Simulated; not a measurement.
Task: Predict a relaxed structure of cyclo-(H2SiNMe)2 (C2H10N2Si2), charge 0, singlet, at r2SCAN-D4/def2-SVP.

Result: 
```
atom   x (Å)   y (Å)   z (Å)
 Si1   1.188  -0.429   0.123
  H2   1.582  -1.877   0.138
  H3   2.455   0.358   0.285
  N4  -0.120   0.014   1.202
  C5  -0.296  -0.075   2.633
 Si6  -1.180   0.453  -0.121
  H7  -1.636   1.882  -0.139
  H8  -2.411  -0.390  -0.285
  N9   0.150   0.067  -1.196
 C10   0.290   0.064  -2.634
 H11  -1.110   0.586   2.974
 H12   0.614   0.242   3.173
 H13  -0.543  -1.099   2.977
 H14  -0.085   1.001  -3.084
 H15   1.350  -0.023  -2.927
 H16  -0.249  -0.773  -3.119
```
Point group C2 (tolerance 0.1 Å). This is one stationary point.

Cost: the r2SCAN-D4/def2-SVP relaxation behind this (16 atoms in its input) took 13 s (wall time) on 2 threads of AMD EPYC 7R13. The host was shared, so the time is rough. The program was a development build.
